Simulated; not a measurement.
Isolated molecules relaxed with PBE0-D4/def2-TZVP; ΔE leaves out vibrations. CCSD(T)/CBS is the MP2 limit (def2-TZVPP, def2-QZVPP) plus CCSD(T) − MP2 in def2-TZVPP, frozen cores. This one scheme is used for every species. Each species was taken in one conformer, which may not be the lowest.

Consider the ligand exchange at the Si–C bond: `C=C[SiH](F)F` + `O[SiH2]S` → `F[SiH](F)O[SiH2]S` + ethylene.

| level | ΔE (kJ/mol) |
| --- | --- |
| MP2/CBS(def2) | -126.5 |
| CCSD/CBS(def2) | -130.2 |

What does CCSD(T)/CBS give? (Best estimate.)

The calculation gave: -126.8 kJ/mol. The listed levels differ from it by 0.3, -3.4 kJ/mol.

Largest T1 diagnostic among the species: 0.012.

In def2-TZVPP, CCSD(T) changes the Hartree–Fock value by +19.3 kJ/mol (the triples alone add +3.4 kJ/mol) and MP2 changes it by +19.6 kJ/mol. From PBE to PBE0 (25 % exact exchange), in def2-TZVPP and without D4, ΔE moves by −7.5 kJ/mol.

CCSD(T)/CBS has its own doubt, a few kJ/mol and more with outer-core shells, so smaller differences from it don't rank the levels.

Wall times of runs on species here (6 to 10 atoms): PBE0-D4/def2-TZVPP single point (4 runs), 0.5 to 4.9 s each; CCSD(T)/def2-TZVPP single point (4 runs), 2.7 s to 6.5 min each. They ran on 2 to 4 threads of various AMD EPYC and Arm Neoverse processors (where recorded). Some hosts were shared, and the program was a development build.
